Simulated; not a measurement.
Values are calculated unless marked as measured or tabulated.
All-electron atom: the lanthanum ion La2+ in [Xe] 5d1.

Level of theory: scalar-relativistic Kohn-Sham, PBE, spin-polarised, spherical densities, finite nucleus; open shells are filled with parallel spins first (spin-orbit coupling, left out, can overturn this in heavy ions); Fermi nuclear charge, rms radius 4.855 fm (a radial shooting solver on a logarithmic mesh with Libxc functionals).

Energy parts (Ry):
part                       energy
total                 -16984.5975
kinetic                17964.2825
electron-nucleus      -41050.8639
Hartree                 6507.5830
exchange-correlation    -405.5992

Orbitals (lengths in bohr, moments of r in powers of bohr; <r^-3> diverges for s and p1/2; r(90%) holds 90 % of the orbital's charge):
orbital  occ.  eigenvalue (Ry)      <r>  <r^-3>  r(90%)
1s down     1        -2848.890  0.02507       -  0.0452
1s up       1        -2848.890  0.02507       -  0.0452
2s up       1        -454.3137   0.1075       -   0.166
2s down     1        -454.3112   0.1075       -   0.166
2p up       3        -407.3001  0.09425    7486   0.153
2p down     3        -407.2982  0.09425    7487   0.153
3s up       1        -97.90964   0.2852       -   0.419
3s down     1        -97.90859   0.2852       -   0.418
3p up       3        -82.89475   0.2832    1485   0.424
3p down     3        -82.89356   0.2832    1485   0.424
3d up       5        -61.31783   0.2600   203.9   0.407
3d down     5        -61.31587   0.2600   203.9   0.407
4s up       1        -20.51929   0.6541       -   0.939
4s down     1        -20.51567   0.6542       -   0.939
4p up       3        -15.63577   0.6930   316.9    1.01
4p down     3        -15.63259   0.6930   316.8    1.01
4d up       5         -8.56781   0.7674   35.55    1.15
4d down     5         -8.56469   0.7673   35.55    1.15
5s up       1         -3.79890    1.557       -    2.23
5s down     1         -3.77075    1.551       -    2.22
5p up       3         -2.58406    1.793   46.48    2.60
5p down     3         -2.54515    1.784   47.30    2.59
5d up       1         -1.10334    2.583   2.934    3.90
5d down     0         -1.05066    2.574   2.982    3.89

The highest occupied level is 5d up at -15.012 eV. The spin density at the nucleus is -1.917 e/bohr^3 (1s 0.000, 2s -0.113, 3s -0.014, 4s 0.182, 5s -1.973). The density falls to 0.001 e/bohr^3 at r = 3.92 bohr. The electron density at the nucleus is 3.648e+05 e/bohr^3 (large components only). Summed over all electrons, <r^2> = 47.47 bohr^2, which gives a Langevin (diamagnetic) susceptibility term of -37.6 x 10^-6 cm^3/mol.

Cost: the calculation behind this needed 0.23 s of wall time on one thread (processor not recorded).
